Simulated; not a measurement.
`C/C=[CH]/[GeH3]` + `[BH2][AlH2]` → `[AlH2][BH][GeH3]` + propene at 400 K and 1 bar (formal exchange of groups at a Ge–C bond).

Isolated molecules relaxed with PBE0-D4/def2-TZVP; ΔE leaves out vibrations. CCSD(T)/CBS adds triple-zeta CCSD(T) − MP2 to the extrapolated MP2 energy (def2 sets, frozen cores). This one scheme is used for every species. For Ge outer-core shells are correlated without core-valence functions, which leaves a few kJ/mol of doubt a bond. Scalar relativity is left out up to krypton.

| species | CCSD(T)/CBS energy (Eh) | H − E (kJ/mol) | S (J/(mol·K)) |
| --- | --- | --- | --- |
| `C/C=[CH]/[GeH3]` | -2195.05457 | 276.4 | 366.9 |
| `[BH2][AlH2]` | -269.14094 | 105.2 | 282.1 |
| `[AlH2][BH][GeH3]` | -2346.45558 | 157.2 | 384.5 |
| `C=CC` | -117.74610 | 229.7 | 285.2 |

H − E and S are ideal-gas, rigid-rotor, harmonic terms from PBE0-D4/def2-TZVP, for one conformer and one mirror image of each species. 1 Eh = 2625.50 kJ/mol, R = 8.31446 J/(mol·K).

Q: By hand: ΔE, ΔH, ΔS and ΔG.

A: ΔE = (-2346.45558) + (-117.74610) − (-2195.05457) − (-269.14094) = -0.00617 Eh = -16.2 kJ/mol. Δ(H − E) = 157.2 + 229.7 − 276.4 − 105.2 = 5.3, so ΔH = -10.9 kJ/mol. ΔS = 384.5 + 285.2 − 366.9 − 282.1 = 20.7 J/(mol·K). ΔG = -10.9 − 400 × (20.7)/1000 = -19.2 kJ/mol.

Q: By hand: the equilibrium constant, and the temperature at which ΔG would vanish if ΔH and ΔS stayed fixed.

A: log₁₀ K = −ΔG/(RT ln 10) = 2.5. ΔH and −TΔS have one sign here, so there is no such temperature.

TΔS isn't small against ΔH here. A doubt of 5 kJ/mol in ΔE shifts log₁₀ K by 0.7 here. Other conformers and mirror images would add mixing entropy, several J/(mol·K) or more a flexible species. Modes under 60 cm⁻¹, often nearly free rotors, make the harmonic entropy too high. These are equilibria of isolated gas molecules and say nothing of rates. Largest T1 diagnostic: 0.013 (customary marks: 0.02 for closed shells, 0.045 for open ones).

Wall-clock times of runs on species here (6 to 12 atoms): PBE0-D4/def2-TZVP relaxation (4 runs), 3.6 to 62 s each; PBE0-D4/def2-TZVP vibrational analysis (4 runs), 16 s to 2.7 min each. They ran on 2 to 4 threads of Arm Neoverse V1 or Intel Xeon Platinum 8488C (where recorded). Some hosts were shared, so the times are rough. The program was a development build.
